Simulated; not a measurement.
Reactions of FGaH2O, SMILES `[OH][GaH][F]`.

Calculated with an electronic-structure code (gas phase, PBE0-D4/def2-TZVP geometries, no zero-point term in ΔE). CCSD(T)/CBS adds triple-zeta CCSD(T) − MP2 to the extrapolated MP2 energy (def2 sets, frozen cores). This one scheme is used for every species, atoms too. Functionals use def2-TZVPP. Open shells (•) are unrestricted, without spin–orbit coupling. Spin–orbit coupling would lower the free atoms: a little for F, O; clearly for Ga. Bonds to Ga are less sure, by a few kJ/mol each and by 10 to 20 or more in all where they break to atoms, as the def2 sets lack core-valence functions. Scalar relativity is left out up to krypton. Each species was taken in one conformer, which may not be the lowest.

```csv
reaction,HF/CBS(def2) (kJ/mol),PBE-D4 (kJ/mol),CCSD/CBS(def2) (kJ/mol),CCSD(T)/CBS(def2) (kJ/mol)
`[OH][GaH][F]` → F• + Ga• + 2 H• + O•,1098,1611,1584,1613
`[OH][GaH][F]` + `N=CCO` → `O[CH2][Ga]([OH])[F]` + `C=N`,39,28,26,25
`[OH][GaH][F]` + HCl → `[F][GaH][Cl]` + H₂O,-68,-59,-61,-60
`[OH][GaH][F]` + H₂S → `[OH][GaH][SH]` + H–F,13,-9,-8,-10
`[OH][GaH][F]` + `CC(C)N` → `CC(C)[NH][GaH][F]` + H₂O,29,10,7,5
`[OH][GaH][F]` → `[OH][Ga][F]`• + H•,270,324,362,361
`[OH][GaH][F]` + `O[SiH]([SiH3])[GaH2]` → `[OH][GaH][GaH2]` + `O[SiH](F)[SiH3]`,-99,-77,-94,-91
```

Largest T1 diagnostic: 0.018, for `[OH][Ga][F]`•.

Wall-clock times of runs on species here (2 to 15 atoms): PBE-D4/def2-TZVPP single point (16 runs), 0.2 to 8.5 s each on 2 to 4 threads, plus one NVIDIA H100 GPU for one of the runs; PBE0-D4/def2-TZVP vibrational analysis (14 runs), 0.8 s to 5 min each on 2 to 4 threads. They ran on various AMD EPYC, Arm Neoverse and Intel Xeon processors (where recorded). Some hosts and some GPUs were shared, and the program was a development build.
